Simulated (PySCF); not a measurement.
Ligand exchange on a metal centre used in film growth or etching (Hf OH-OCH3). Isolated molecules, 0 K electronic values unless said otherwise. One relaxed conformer stands for each flexible species; it need not be the lowest.

These are PBE-D3(BJ)/def2-TZVP // BP86-D3(BJ)/def2-SVP (PySCF) values and carry that method's errors. 

```csv
species,LUMO (eV),charge on the central atom (Mulliken) (e)
1 of 4 OH replaced by OCH3 ([Hf(OH)3(OCH3)]),-0.61,___
2 of 4 OH replaced by OCH3,-0.59,1.34
3 of 4 OH replaced by OCH3,-0.56,___
4 of 4 OH replaced by OCH3 ([Hf(OCH3)4]),-0.52,1.25
```

Q: Fill in the missing entries.

A: 
- 1 of 4 OH replaced by OCH3 ([Hf(OH)3(OCH3)]), charge on the central atom (Mulliken) (e): 1.39
- 3 of 4 OH replaced by OCH3, charge on the central atom (Mulliken) (e): 1.30
